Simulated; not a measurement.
**A relaxation, step by step**

C$_{2}$H$_{8}$BNO, closed shell, PBE0-D4/def2-TZVP. Settings:

```yaml
hamiltonian: {xc: pbe0, dispersion: d4}
relax: {f_tol: 0.005, max_steps: 200}
```

Start, a step off a saddle point along its unstable mode:

B1  (0.213, 0.218, -0.308)
O2  (1.757, 0.148, -1.091)
N3  (0.278, -0.893, 0.372)
C4  (-0.686, -1.515, 1.194)
H5  (1.905, -0.597, -0.627)
C6  (-0.587, 1.500, -0.702)
H7  (2.380, 0.807, -0.753)
H8  (-1.616, -0.946, 1.303)
H9  (-0.272, -1.690, 2.192)
H10  (-0.939, -2.501, 0.789)
H11  (-1.552, 1.471, -0.185)
H12  (-0.092, 2.434, -0.408)
H13  (-0.786, 1.562, -1.777)
(Å)

| step | energy less the last (meV) | largest force component (eV/Å) |
| --- | --- | --- |
| 1 | 287.2 | 5.169 |
| 2 | 21.8 | 0.959 |
| 3 | 8.4 | 0.154 |
| 4 | 5.6 | 0.089 |
| 5 | 2.3 | 0.102 |
| 6 | 0.7 | 0.048 |
| 7 | 0.2 | 0.049 |
| 8 | 0.2 | 0.068 |
| 9 | 0.1 | 0.039 |
| 10 | 0.0 | 0.008 |
| 11 | 0.0 | 0.010 |
| 12 | 0.0 | 0.004 |

Step 2, positions (Å) and forces (eV/Å):

```tsv
atom	x	y	z	Fx	Fy	Fz
B1	0.220	0.211	-0.307	0.053	0.061	-0.033
O2	1.759	0.205	-1.117	-0.153	0.895	-0.378
N3	0.270	-0.907	0.373	0.125	0.081	-0.117
C4	-0.701	-1.526	1.208	-0.023	-0.130	0.054
H5	1.944	-0.619	-0.654	0.176	-0.959	0.467
C6	-0.577	1.492	-0.701	-0.085	-0.017	0.049
H7	2.372	0.870	-0.777	-0.070	0.027	-0.055
H8	-1.630	-0.952	1.330	-0.040	0.031	0.006
H9	-0.295	-1.708	2.210	-0.012	0.011	0.026
H10	-0.978	-2.512	0.813	-0.026	0.000	0.008
H11	-1.551	1.472	-0.201	0.024	0.033	-0.033
H12	-0.077	2.418	-0.398	0.008	-0.021	-0.008
H13	-0.757	1.556	-1.778	0.022	-0.013	0.015
```

Last step (12):

B1  (0.257, 0.217, -0.324)
O2  (1.738, 0.194, -1.104)
N3  (0.310, -0.912, 0.356)
C4  (-0.684, -1.512, 1.187)
H5  (1.892, -0.653, -0.600)
C6  (-0.582, 1.482, -0.686)
H7  (2.355, 0.866, -0.788)
H8  (-1.609, -0.922, 1.278)
H9  (-0.302, -1.673, 2.202)
H10  (-0.968, -2.501, 0.806)
H11  (-1.549, 1.449, -0.180)
H12  (-0.090, 2.414, -0.385)
H13  (-0.769, 1.552, -1.761)
(Å)

Hardware: 8 CPU threads of an Arm Neoverse V2, shared host. Wall time about 19 s.
